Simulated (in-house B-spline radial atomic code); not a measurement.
Successive ionisation energies of bohrium; each step leads to the configuration of the next row (after the last: [Xe] 4f14 5d3/2(2)). Dirac energy differences include first-order Breit, QED and recoil terms. NIST's values go from ground level to ground level; the uncertainty of those that are theory runs from under 0.1 % in few-electron ions to several per cent in heavy many-electron ones. Computed with an all-electron radial atomic-structure program (B-spline basis): Dirac-Hartree-Fock, jj configuration that fills j = l - 1/2 first, finite nuclei.

For ions that NIST doesn't list, the configuration is carried over from the isoelectronic series.

A number in brackets counts the electrons of a j subshell.

| ion | configuration | ionisation energy (eV) | tabulated value (eV) | tabulated kind | computed minus tabulated (eV) | highest orbital | largest mean radius (bohr) |
| --- | --- | --- | --- | --- | --- | --- | --- |
| Bh27+ | [Xe] 4f14 5d10 5f5/2(1) 6s1 | 677.1 | - | - | - | 6s1/2 | 0.86344 |
| Bh28+ | [Xe] 4f14 5d10 5f5/2(1) | 716.7 | - | - | - | 5f5/2 | 0.64286 |
| Bh29+ | [Xe] 4f14 5d10 | 933.7 | 934 | tabulated theory | -0.3 | 5d5/2 | 0.59891 |
| Bh30+ | [Xe] 4f14 5d3/2(4) 5d5/2(5) | 971.3 | 969 | tabulated theory | 2.3 | 5d5/2 | 0.59447 |
| Bh31+ | [Xe] 4f14 5d3/2(4) 5d5/2(4) | 1009.3 | 1008 | tabulated theory | 1.3 | 5d5/2 | 0.59047 |
| Bh32+ | [Xe] 4f14 5d3/2(4) 5d5/2(3) | 1047.7 | 1049 | tabulated theory | -1.3 | 5d5/2 | 0.58655 |
| Bh33+ | [Xe] 4f14 5d3/2(4) 5d5/2(2) | 1086.4 | 1088 | tabulated theory | -1.6 | 5d5/2 | 0.58269 |
| Bh34+ | [Xe] 4f14 5d3/2(4) 5d5/2(1) | 1125.6 | 1126 | tabulated theory | -0.4 | 5d5/2 | 0.5789 |
| Bh35+ | [Xe] 4f14 5d3/2(4) | 1197.1 | 1197 | tabulated theory | 0.1 | 5d3/2 | 0.55901 |
| Bh36+ | [Xe] 4f14 5d3/2(3) | 1237.8 | 1237 | tabulated theory | 0.8 | 5d3/2 | 0.55511 |

Cost: 11 timed runs behind this took 0.83 to 3.2 s of wall time each (median 1.1 s), on one thread (processor not recorded).
